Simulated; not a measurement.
Compare A (`C[C@@H]1CCC[C@@H](O)C1`) with its isomer B (`CCCCCCC=O`).

Isolated molecules relaxed with PBE0-D4/def2-TZVP; ΔE leaves out vibrations. CBS: MP2 limit from def2 TZ/QZ plus the TZ coupled-cluster correction, frozen cores. DFT in def2-TZVPP. B3LYP here is the variant with VWN-RPA as its local correlation; programs differ in this. Each species was taken in one conformer, which may not be the lowest.

Q: Which is lower in electronic energy at CCSD(T)/CBS, and by how much? (Best estimate.)

A: The calculation gave: A, by 13.8 kcal/mol.

Q: Give E(B) − E(A) in kcal/mol with PBE0-D4, r2SCAN-D4, CCSD/def2-TZVPP, MP2/def2-TZVPP, ωB97M-V, B3LYP-D4, LDA (SPW92). (Best estimate.)

A: the program gave: PBE0-D4 14.7, r2SCAN-D4 12.4, CCSD/def2-TZVPP 12.6, MP2/def2-TZVPP 14.9, ωB97M-V 13.2, B3LYP-D4 9.2, LDA (SPW92) 21.6. None reverses the order clearly.

Largest T1 diagnostic: 0.011.

From r2SCAN to r2SCAN0 (25 % exact exchange), in def2-TZVPP and without D4, E(B) − E(A) moves by +2.5 kcal/mol. At CCSD(T), def2-SVP lies −2.9 kcal/mol from the extrapolated value and def2-TZVPP −0.9 kcal/mol.

Wall-clock times of runs on species here (22 atoms): CCSD(T)/def2-SVP single point (2 runs), 2.6 to 2.7 s each; CCSD(T)/def2-TZVPP single point (2 runs), 32 to 39 s each. They ran on one NVIDIA H100 GPU, with 2 threads of AMD EPYC 7R13. The hosts and some GPUs were shared, so the times are rough. The program was a development build.
